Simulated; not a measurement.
Species: the chlorine ion Cl+. Configuration: [Ne] 3s2 3p4. Calculated with a radial shooting solver on a logarithmic mesh with Libxc functionals: scalar-relativistic Kohn-Sham, r2SCAN, spin-unpolarised, spherical densities, finite nucleus; meta-GGA in the generalised Kohn-Sham scheme; Fermi nuclear charge, rms radius 3.3654 fm.

Radial electron density D(r) = 4 pi r^2 rho(r):

```
   r/bohr * D(r) (the largest magnitude, 19.7, reaches the edge; | marks zero)
  0.00685 |   *
 0.007723 |    *
 0.008708 |      *
 0.009818 |       *
  0.01116 |         *
  0.01258 |           *
  0.01419 |             *
  0.01599 |                *
  0.01803 |                   *
  0.02033 |                       *
  0.02293 |                           *
  0.02585 |                               *
  0.02914 |                                   *
  0.03286 |                                        *
  0.03705 |                                            *
  0.04177 |                                                *
   0.0471 |                                                   *
   0.0531 |                                                     *
  0.05987 |                                                      *
  0.06751 |                                                      *
  0.07612 |                                                    *
  0.08582 |                                                 *
  0.09676 |                                              *
   0.1091 |                                          *
    0.123 |                                       *
   0.1398 |                                    *
   0.1576 |                                    *
   0.1777 |                                      *
   0.2004 |                                         *
   0.2259 |                                             *
   0.2547 |                                                  *
   0.2872 |                                                     *
   0.3238 |                                                     *
   0.3651 |                                                   *
   0.4117 |                                              *
   0.4642 |                                      *
   0.5233 |                              *
   0.5901 |                      *
   0.6653 |               *
   0.7501 |           *
   0.8458 |         *
   0.9536 |         *
    1.075 |          *
    1.212 |           *
    1.367 |           *
    1.541 |          *
    1.752 |        *
    1.975 |      *
    2.227 |    *
    2.511 |  *
    2.831 | *
    3.192 |*
    3.598 *
    4.057 *
    4.574 *
    5.158 *
    5.815 *
```

D(r) has 3 maxima, at r = 0.0618, 0.314, 1.30 bohr, and minima at 0.151, 0.894 bohr, inside which lie 2.18, 10.35 electrons.

Timing: the calculation behind this took 0.06 s of wall time on one thread (processor not recorded).
